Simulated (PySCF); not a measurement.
HCl$_{4}$Si$_{2}$, charge +1, singlet, geometry from GFN2-xTB (a state made from the parent by changing its charge). Base run: PySCF with DF-HF/6-311G**.

Input for PySCF:
```python
from pyscf import gto, scf

mol = gto.Mole()
mol.atom = '''
    Cl    2.91864049   -1.07438102   -0.35666217
    Si    1.63398962    0.38433247   -0.41856512
    Si   -0.72661439    0.20053712    0.10363308
    Cl   -0.83600653   -0.38331981    2.01377507
    Cl   -1.48067734   -1.15103895   -1.16368360
    Cl   -1.47930803    2.02886454   -0.18581842
    H     2.21172068    1.66970491   -0.82033669
'''
mol.basis = '6-311g**'
mol.charge = 1
mol.verbose = 4
mol.build()

mf = scf.RHF(mol)
mf = mf.density_fit(auxbasis='def2-universal-jkfit')
mf.kernel()
```

The base run was repeated with changes; each row names its change, and settings that it needs were set with it.

```json
[
 {"change": "base", "ΔE vs base (µEh)": "0.0", "SCF cycles": "10"},
 {"change": "init_guess = mod_huckel", "ΔE vs base (µEh)": "0.0", "SCF cycles": "10"},
 {"change": "solver = newton", "ΔE vs base (µEh)": "0.0", "SCF cycles": "-"},
 {"change": "diis_space = 2", "ΔE vs base (µEh)": "0.0", "SCF cycles": "13"},
 {"change": "diis_space = 4", "ΔE vs base (µEh)": "0.0", "SCF cycles": "10"},
 {"change": "conv_tol = 1e-6", "ΔE vs base (µEh)": "0.0", "SCF cycles": "8"},
 {"change": "init_guess = atom", "ΔE vs base (µEh)": "0.0", "SCF cycles": "10"},
 {"change": "DIIS = EDIIS", "ΔE vs base (µEh)": "0.0", "SCF cycles": "33"},
 {"change": "conv_tol = 1e-11", "ΔE vs base (µEh)": "0.0", "SCF cycles": "12"},
 {"change": "diis_space = 12", "ΔE vs base (µEh)": "0.0", "SCF cycles": "10"},
 {"change": "level_shift = 0.5 (with mf.max_cycle = 100)", "ΔE vs base (µEh)": "0.0", "SCF cycles": "16"},
 {"change": "solver = newton; init_guess = 1e", "ΔE vs base (µEh)": "0.0", "SCF cycles": "-"},
 {"change": "diis = off; damp = 0.6 (with mf.diis_start_cycle = 200; with mf.max_cycle = 150)", "ΔE vs base (µEh)": "0.0", "SCF cycles": "33"}
]
```
